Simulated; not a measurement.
These are the eigenvalues of the occupied orbitals of an atom or ion with whole-number occupations (hartree). All-electron calculation, Dirac Kohn-Sham, B86b exchange with PBE correlation, spin-unpolarised, spherical densities, point nucleus. Program: a radial shooting solver on a logarithmic mesh with Libxc functionals.

1s1/2: -3929.459
2s1/2: -725.3920
2p1/2: -698.5746
2p3/2: -579.0679
3s1/2: -181.5772
3p1/2: -169.4398
3p3/2: -142.1497
3d3/2: -122.7677
3d5/2: -117.1415
4s1/2: -45.84213
4p1/2: -40.43783
4p3/2: -33.44761
4d3/2: -24.79263
4d5/2: -23.49753
4f5/2: -12.15846
4f7/2: -11.83225
5s1/2: -10.58147
5p1/2: -8.54984
5p3/2: -6.98021
5d3/2: -4.02103
5d5/2: -3.79248
6s1/2: -2.38325
6p1/2: -1.80143
6p3/2: -1.53077
6d3/2: -0.83774

Which element is it, and in what charge state? The configuration may be excited. Open shells, if any, fill j = l - 1/2 first.

Answer. Z = 89, actinium, charge +3: Ac3+ in [Xe] 4f14 5d10 6s1 6p6 6d1. The list shows which subshells hold electrons but not how many an open one holds; the 1s level, -3929.5 hartree, gives Z - s = 88.7 by -(Z - s)^2/2, which with screening and relativity narrows Z to a few neighbours, and the depths of the outer levels then fix element, charge and occupations together.

Run time: the run behind this took 0.27 s of wall time on one thread (processor not recorded).
